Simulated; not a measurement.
# Abstraction of Br: C2HBrF2 + AlHBr → C2HF2 + AlHBr2

Gas-phase species: C2HBrF2 `F/C=C(\F)Br`, singlet; AlHBr `[AlH][Br]`, doublet; C2HF2 `F/[C]=C\F`, doublet; AlHBr2 `[Br][AlH][Br]`, singlet. A radical takes Br: the energy is the difference in strength between the C–Br bond broken and the Al–Br bond made.

Shapes, held fixed at every level: PBE0-D4/def2-TZVP. Programs: an electronic-structure code. Electronic energies: no zero-point or thermal term.

```
               level                    kind  ΔE (kJ/mol)
       HF/def2-TZVPP            Hartree–Fock       -135.7
   PBE-D4/def2-TZVPP                     GGA        -64.9
r2SCAN-D4/def2-TZVPP                meta-GGA        -88.0
 B3LYP-D4/def2-TZVPP           global hybrid        -81.4
  PBE0-D4/def2-TZVPP           global hybrid        -76.3
  wB97M-V/def2-TZVPP  range-separated hybrid        -85.5
  wB97X-V/def2-TZVPP  range-separated hybrid        -86.1
   B2PLYP/def2-TZVPP           double hybrid        -84.0
```

B2PLYP/def2-TZVPP gives ΔE = -84.0 kJ/mol; the levels span -135.7 to -64.9. The median of the levels is -84.8. No measured value is set beside it here. Spin contamination: C2HF2 (⟨S²⟩ up to 0.94). Open shells run unrestricted. Relativity is left out for Br. Outer-core shells of Br are correlated, in sets that cover them unevenly.

Time and hardware: 35 timed runs behind this (inputs of 3 to 6 atoms) needed 1.4 s to 4.1 min of wall time each (median 6.5 s), on 2 threads (processor not recorded). Of these: PBE-D4/def2-TZVPP single point (4 runs, 3 to 6 atoms), 1.4 to 4.7 s each; PBE0-D4/def2-TZVP vibrational analysis (3 runs, 3 to 5 atoms), 25 to 53 s each. Each time covers all that its run computed. The program was a development build.
